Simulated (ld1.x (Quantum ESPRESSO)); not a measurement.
**Logarithmic derivatives: zinc, TM**

```json
{
 "Element": "Zn (Z = 30)",
 "Generator": "ld1.x (Quantum ESPRESSO) 7.5",
 "Type": "norm-conserving Troullier–Martins (Kleinman–Bylander form)",
 "Functional": "PBE",
 "Relativity": "scalar-relativistic",
 "Frozen core": "[Ne]",
 "Valence charge": "20",
 "Reference configuration": "3s2 3p6 3d10 4s1 4p1",
 "Partial waves": "3s (bound): rc 1.15 bohr; 3p (bound): rc 0.70 bohr; 3d (bound): rc 1.00 bohr; 4f channel at 0.05 Ry: rc 1.10 bohr",
 "Local potential": "all-electron potential smoothed inside 0.80 bohr (lloc = -1)",
 "Core correction": "none"
}
```

Occupied shells without a wave of their own: 4p, 4s. They enter only through the test configuration that unscreens the potential.

The phase is arctan(r·u′/u) with u = r·R(r), unwrapped; energies in Ry, scanned from -12 to 5 Ry. A pole is an energy at which the radial function vanishes at the test radius. The pseudo phase is shifted by a multiple of π to meet the all-electron one at the reference energy, and phase errors are pseudo minus all-electron; the curves can meet again beyond the range given. Levels narrower than the energy grid can be missing from the lists of poles.

| channel | radius (bohr) | reference energy (Ry) | poles, all-electron | poles, pseudo | unbroken range about the reference energy with phases within 0.05 rad | phase error 1 Ry above the reference energy (rad) |
| --- | --- | --- | --- | --- | --- | --- |
| s | 1.24 | -9.66 | -8.64 | -8.64 | below -0.8 | -0.001 |
| p | 1.24 | -6.30 | -5.00 | -5.00 | the whole range | -0.000 |
| d | 1.24 | -0.91 | 0.89 | 0.90 | the whole range | +0.001 |
| f | 1.24 | 0.05 | none | none | the whole range | +0.000 |

The potential misses its own reference levels by up to 0.7 eV.

Phases in the s channel:

```
E (Ry)  all-electron  pseudo
-12.00         1.096   1.093
-11.52         0.989   0.984
-11.04         0.760   0.754
-10.56         0.140   0.131
-10.08        -0.856  -0.858
 -9.60        -1.304  -1.304
 -9.12        -1.480  -1.480
 -8.64        -1.570  -1.571
 -8.16        -1.627  -1.628
 -7.68        -1.666  -1.668
 -7.20        -1.695  -1.699
 -6.72        -1.720  -1.724
 -6.24        -1.740  -1.745
 -5.76        -1.759  -1.765
 -5.28        -1.776  -1.783
 -4.80        -1.792  -1.801
 -4.32        -1.809  -1.819
 -3.84        -1.825  -1.837
 -3.36        -1.841  -1.857
 -2.88        -1.858  -1.877
 -2.40        -1.877  -1.900
 -1.92        -1.896  -1.925
 -1.44        -1.917  -1.953
 -0.96        -1.940  -1.986
 -0.48        -1.966  -2.024
  0.00        -1.996  -2.070
  0.48        -2.029  -2.127
  0.96        -2.068  -2.198
  1.44        -2.114  -2.292
  1.92        -2.168  -2.416
  2.40        -2.233  -2.585
  2.88        -2.313  -2.814
  3.36        -2.413  -3.105
  3.84        -2.538  -3.428
  4.32        -2.692  -3.723
  4.80        -2.880  -3.957
```

The calculation behind this took 2 s of wall time on one thread (processor not recorded).
